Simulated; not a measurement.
A set of 12 reactions (ligand exchange), with CCSD(T)/CBS values in kJ/mol:

| reaction | ΔE |
| --- | --- |
| `BC=C1CC1` + `O[SiH2]S[SiH3]` → `BO[SiH2]S[SiH3]` + `C=C1CC1` | -102.2 |
| `[CH3][AlH][NH][AlH2]` + HCl → `[CH3][AlH][Cl]` + `[NH2][AlH2]` | -72.7 |
| `[F][Ge]([F])([F])[GeH3]` + NH₃ → `[NH2][Ge]([F])([F])[F]` + GeH₄ | 17.0 |
| `C=C=[CH][ZnH]` + HBr → `[ZnH][Br]` + `C=C=C` | -150.2 |
| `[SiH3]OC([SiH3])S` + `[OH][Ga]([OH])[F]` → `[OH][Ga]([F])[O][SiH3]` + `OC([SiH3])S` | 2.8 |
| `[OH][AlH][BH][SeH]` + HCl → `ClB[SeH]` + `[OH][AlH2]` | -90.1 |
| `C/N=C\[SiH3]` + `[AsH3]` → `[SiH3][AsH2]` + `C=NC` | -49.5 |
| `OB[SiH2][AlH2]` + HCl → `[AlH2][SiH2]Cl` + `BO` | -102.7 |
| `CB(O)O` + `OB(O)O` → `OB(O)OB(O)O` + CH₄ | -124.3 |
| `CB(N)[SiH2][SiH3]` + `C[Si](O)(O)Br` → `C[Si](O)(Br)O[SiH3]` + `CB(N)[SiH3]` | -97.4 |
| `OC[SiH2]S` + HBr → `OC[SiH2]Br` + H₂S | -38.9 |
| `C[SiH](O)[SiH3]` + H₂Se → `O[SiH]([SiH3])[SeH]` + CH₄ | -78.8 |

Gas-phase electronic energies from the program, PBE0-D4/def2-TZVP geometries. CCSD(T)/CBS is the MP2 limit (def2-TZVPP, def2-QZVPP) plus CCSD(T) − MP2 in def2-TZVPP, frozen cores. This one scheme is used for every species. DFT in def2-TZVPP. For As, Br, Ga, Ge, Se outer-core shells are correlated without core-valence functions, which leaves a few kJ/mol of doubt a bond. Scalar relativity is left out up to krypton. One conformer a species, not always the lowest.

Q: Give the mean, mean absolute and largest difference (level minus CCSD(T)/CBS, kJ/mol) for: PBE-D4, r2SCAN-D4, PBE0-D4, ωB97M-V, PBE, r2SCAN, PBE0, HF/def2-TZVPP, SCS-MP2/def2-TZVPP, CCSD(T)/def2-TZVPP, HF/def2-QZVPP, MP2/def2-QZVPP, MP2/CBS(def2), CCSD/CBS(def2). (An estimate is asked.)

A: The calculation gave: 
```tsv
level	mean	mean absolute	largest
PBE-D4	8.2	8.7	28.2
r2SCAN-D4	1.7	3.9	9.7
PBE0-D4	4.0	5.0	19.6
ωB97M-V	-0.1	2.2	-7.5
PBE	7.5	8.4	29.2
r2SCAN	1.4	3.7	9.9
PBE0	3.3	5.5	20.5
HF/def2-TZVPP	-13.3	14.6	-30.0
SCS-MP2/def2-TZVPP	-2.1	5.0	-11.5
CCSD(T)/def2-TZVPP	1.7	3.3	9.6
HF/def2-QZVPP	-13.7	15.1	-30.7
MP2/def2-QZVPP	-1.8	4.0	-10.3
MP2/CBS(def2)	-2.4	4.3	-10.3
CCSD/CBS(def2)	-1.8	2.2	-5.8
```

The largest T1 diagnostic in the set is 0.015, for `C=C=[CH][ZnH]` (customary mark 0.02).

CCSD(T)/CBS is a level of theory with its own doubt, and the functionals carry their triple-zeta basis error, so these figures describe this set and don't rank the functionals.

Wall-clock times of runs on species here (2 to 15 atoms): PBE-D4/def2-TZVPP single point (44 runs), 0.2 to 17 s each on 2 to 4 threads, plus one NVIDIA H100 GPU for one of the runs; B97M-V/def2-TZVPP single point (37 runs), 0.55 to 28 s each on 2 to 4 threads, plus one NVIDIA H100 GPU for one of the runs; MP2/def2-QZVPP single point (28 runs), 6.5 to 40 s each on 2 to 4 threads, plus one NVIDIA H100 GPU for 2 of the runs; PBE0-D4/def2-TZVP vibrational analysis (35 runs), 1.5 s to 3.9 min each on 2 to 4 threads, plus one NVIDIA H100 GPU for one of the runs. They ran on various AMD EPYC, Arm Neoverse and Intel Xeon processors (where recorded). Some hosts and some GPUs were shared with other jobs. The program was a development build.
